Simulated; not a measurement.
Species: Hg4+. Configuration: [Xe] 4f14 5d8. Method: scalar-relativistic Kohn-Sham, XLYP, spin-polarised, spherical densities, finite nucleus; open shells are filled with parallel spins first (spin-orbit coupling, left out, can overturn this in heavy ions); Fermi nuclear charge, rms radius 5.4648 fm; computed with a radial shooting solver on a logarithmic mesh with Libxc functionals.

Local quantities along the radius. ELF = 1/(1 + alpha^2) is the electron localisation function; alpha = (tau - tau_W)/tau_unif compares the Pauli kinetic energy density with that of the uniform gas (summed over spins). tau is taken from the large components.

```
   r/bohr * ELF (the largest magnitude, 0.999, reaches the edge; | marks zero)
 0.001267 |                                                      *
 0.001676 |                                                      *
 0.002218 |                                                      *
 0.002958 |                                                      *
 0.003914 |                                                      *
 0.005179 |                                                      *
 0.006853 |                                                     *
 0.009067 |                                                    *
  0.01209 |                                               *
    0.016 |                                 *
  0.02117 |                   *
  0.02801 |                    *
  0.03706 |                                *
  0.04943 |                                        *
  0.06541 |                                 *
  0.08654 |                   *
   0.1145 |                          *
   0.1527 |                                      *
   0.2021 |                          *
   0.2674 |                *
   0.3538 |                                   *
   0.4681 |                                    *
   0.6243 |                   *
    0.826 |                       *
    1.093 |                                    *
    1.446 |                             *
    1.913 |             *
    2.552 |  *
    3.377 *
    4.468 *
```

On this mesh the ELF has minima near r = 0.024, 0.087, 0.27, 0.72 bohr, which separate the shells, and maxima near 0.049 (0.74), 0.15 (0.72), 0.41 (0.72), 1.1 (0.67).

Self-consistent cycle (total energy in hartree, residual of the potential): 1: -19575.20334, 3e+01; 2: -19607.57015, 1e+01; 3: -19615.80873, 1e+00; 4: -19615.71061, 1e+00; 5: -19615.85810, 6e-02; 6: -19615.86522, 3e-02; 7: -19615.86533, 2e-02; 8: -19615.86543, 3e-03; 9: -19615.86544, 3e-05; 10: -19615.86544, 1e-05; 11: -19615.86544, 9e-06; 12: -19615.86544, 1e-05; 13: -19615.86544, 3e-08; 14: -19615.86544, 1e-08.

The run behind this took 0.36 s (wall time) on one thread (processor not recorded).
